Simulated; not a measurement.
Reactions of `CS[CH2][ZnH]`.

Calculated with an electronic-structure code (gas phase, PBE0-D4/def2-TZVP geometries, no zero-point term in ΔE). CCSD(T)/CBS adds triple-zeta CCSD(T) − MP2 to the extrapolated MP2 energy (def2 sets, frozen cores). This one scheme is used for every species. Functionals use def2-TZVPP. For Br, Ga, Se outer-core shells are correlated without core-valence functions, which leaves a few kJ/mol of doubt a bond. Scalar relativity is left out up to krypton. One conformer a species, not always the lowest.

```csv
reaction,HF/CBS(def2) (eV),B2PLYP (eV),PBE-D4 (eV)
`CS[CH2][ZnH]` + `O[SiH3]` → `[SiH3][O][ZnH]` + `CSC`,-1.30,-1.05,-0.86
`CS[CH2][ZnH]` + `O[SiH2][SiH3]` → `O[SiH2][SiH2][ZnH]` + `CSC`,-0.57,-0.50,-0.57
`CS[CH2][ZnH]` + NH₃ → `N[CH2][ZnH]` + CH₃SH,0.45,0.55,0.60
`CS[CH2][ZnH]` + `[SH][GaH2]` → `[ZnH][S][GaH2]` + `CSC`,-1.54,-1.31,-1.24
`CS[CH2][ZnH]` + H₂Se → `CSC[SeH]` + `[ZnH2]`,0.23,0.27,0.24
`CS[CH2][ZnH]` + `OB(Br)Br` → `COB(Br)Br` + `S[CH2][ZnH]`,0.36,0.45,0.50
`CS[CH2][ZnH]` + `OC1=CN1` → `CC1=C(O)N1` + `S[CH2][ZnH]`,-0.36,-0.31,-0.29
`CS[CH2][ZnH]` + `OC(F)F` → `FC(F)[O][ZnH]` + `CSC`,-1.25,-1.04,-0.89
`CS[CH2][ZnH]` + CH₃OH → `COCSC` + `[ZnH2]`,0.32,0.43,0.40
`CS[CH2][ZnH]` + H₂ → `[ZnH2]` + `CSC`,-0.75,-0.43,-0.32
```

(1) Give the CCSD(T)/CBS values in the same order. (An estimate is asked.)

Largest T1 diagnostic: 0.016, for `[ZnH2]`.

## Answers

(1) The calculation gave: -1.00, -0.49, 0.63, -1.34, 0.29, 0.49, -0.28, -0.98, 0.50, -0.33 eV.

Wall-clock times of runs on species here (2 to 13 atoms): PBE-D4/def2-TZVPP single point (24 runs), 0.1 to 3.4 s each; PBE0-D4/def2-TZVPP single point (24 runs), 0.05 to 7 s each; PBE0-D4/def2-TZVP relaxation (24 runs), 0.15 to 51 s each; PBE0-D4/def2-TZVP vibrational analysis (23 runs), 0.15 s to 3.2 min each. They ran on 2 to 4 threads of various AMD EPYC, Arm Neoverse and Intel Xeon processors (where recorded). Some hosts were shared with other jobs. The program was a development build.
